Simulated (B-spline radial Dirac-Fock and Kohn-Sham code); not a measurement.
## Bk: eigenvalues, ΔSCF and the reference

System: the Bk atom, 1s2 2s2 2p6 3s2 3p6 3d10 4s2 4p6 4d10 4f14 5s2 5p6 5d10 5f10 6s2 6p6 7s1 (not the ground configuration).

The density-functional columns are spherical, spin-unpolarised Dirac-Kohn-Sham results without Breit or QED terms: −ε is minus the orbital energy of the initial state and ΔSCF the difference of two total energies. The reference in the last column comes from Dirac-Fock ΔSCF + Breit + QED. All numbers are from a radial finite-basis atomic code, in eV; a selection of levels is shown. For the 1s level of heavy atoms much of the gap between ΔSCF and the reference is the Breit and QED part, -888.3 eV here; for other levels the error of the functional can be larger.

```tsv
level	LDA −ε	LDA ΔSCF	Dirac-Fock
K	131600.6	132438.8	131547.2
L1	25084.2	25243.2	25263.8
L2	24272.4	24484.4	24368.0
L3	19281.4	19438.5	19431.8
M1	6434.5	6479.1	6550.9
M2	6055.4	6104.7	6144.6
M3	4889.7	4930.1	4982.0
M4	4285.3	4335.5	4352.2
M5	4056.0	4103.3	4126.5
N1	1684.5	1701.7	1752.0
N2	1509.3	1526.7	1565.3
N3	1197.0	1212.1	1251.5
N4	917.5	932.8	956.6
N5	861.2	875.9	899.9
N6	492.6	508.4	509.7
N7	477.2	492.7	494.8
O1	379.0	386.0	402.1
O2	307.8	314.6	325.1
O3	228.8	234.8	247.8
O4	124.1	129.7	133.0
O5	112.4	117.8	121.3
O6,7	0.54	4.83	0.68
P2	30.60	34.80	32.93
P3	18.87	22.78	21.01
Q1	3.57	5.72	4.40
```

Values without a named source are computed, but for edge energies of neutral atoms, which are taken from tables.
